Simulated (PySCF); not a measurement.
Compound: C5H9O2P.
Geometry (GFN2-xTB, Å), atoms numbered from 1 in this order:
```
atom  x, y, z in Å
C1     3.2207    0.7944    0.5143
C2     1.9343    0.4219   -0.0219
C3     0.8654    0.0849   -0.4593
P4    -0.7093   -0.3113   -1.1713
O5    -1.2534    0.7137   -2.0687
O6    -0.4484   -1.7033   -1.9479
C7    -1.7585   -0.8113    0.2414
C8    -1.9677    0.3910    1.1460
H9     3.4946    1.7879    0.1608
H10    3.1830    0.8037    1.6032
H11    3.9761    0.0787    0.1909
H12   -0.5084   -1.5263   -2.8887
H13   -1.2817   -1.6365    0.7696
H14   -2.7063   -1.1615   -0.1739
H15   -1.0115    0.7420    1.5320
H16   -2.4212    1.2012    0.5781
H17   -2.6145    0.1427    1.9854
```

Method: TDDFT CAM-B3LYP/def2-SVPD, vertical, gas phase, core orbitals frozen in the response in PySCF 2.14.0, density-fitted response routines.

Broadening: Gaussians 0.5 eV wide at half height, area fixed by f = 4.319×10⁻⁹ ∫ε dν̃. The cross-section is σ = 3.8235×10⁻²¹ ε cm², given in Mb (10⁻¹⁸ cm²). The width is an assumption, not a result. The curve ends short of the highest state used, and states not computed would add to its high-energy end.

E (eV), σ (Mb) and a bar:
```
     5.33       0.00 
     5.39       0.00 
     5.46       0.00 
     5.52       0.00 
     5.59       0.00 
     5.65       0.01 
     5.72       0.01 
     5.78       0.02 
     5.85       0.04 
     5.91       0.06 
     5.98       0.09 #
     6.04       0.13 #
     6.11       0.18 #
     6.18       0.23 ##
     6.24       0.27 ##
     6.31       0.30 ##
     6.37       0.31 ##
     6.44       0.28 ##
     6.50       0.25 ##
     6.57       0.20 ##
     6.63       0.18 #
     6.70       0.19 #
     6.76       0.25 ##
     6.83       0.42 ###
     6.89       0.68 #####
     6.96       1.14 #########
     7.02       1.67 #############
     7.09       2.41 ###################
     7.16       3.21 #########################
     7.22       3.90 ##############################
```

Task: Where are the band maxima, and which computed states make them?

Result: 195 nm (6.35 eV), ε about 81, made up of S2 (62%) and S3 (33%) (ε in L mol⁻¹ cm⁻¹; maxima over ε = 5, shares over 10%). At its high-energy end, 7.22 eV, the curve is still rising (ε about 1000, from S4 and S5). The states used: S1 6.08 eV (f 0.0002); S2 6.35 eV (f 0.0009); S3 6.38 eV (f 0.0005); S4 7.20 eV (f 0.0066); S5 7.38 eV (f 0.013); S6 7.51 eV (f 0.0030); S7 7.69 eV (f 0.0047); S8 7.82 eV (f 0.035).

Task: What would ε be at 6.35 eV, the highest of these maxima, with half the width (0.25 eV)?

Result: About 151 L mol⁻¹ cm⁻¹ against 80.6, a factor of about 1.9; a lone state at its own centre would give exactly 2.

Task: Coming from long wavelengths, where does ε first pass 100 L mol⁻¹ cm⁻¹?

Result: At about 182 nm (6.82 eV), 0.74 eV above S1.

Task: On this curve, what absorbance would a 10⁻⁴ mol/L sample give at 193 nm over a 1 cm path?

Result: 193 nm is 6.424 eV, where ε is about 76 L mol⁻¹ cm⁻¹, so A = ε c l ≈ 0.0076 (Beer–Lambert, with the gas-phase spectrum and the assumed width).

Hardware: Intel Xeon Platinum 8488C, one thread, on a shared host. Cost: 71 s wall, 1.1 GiB resident at most.

One conformer stands for the species.
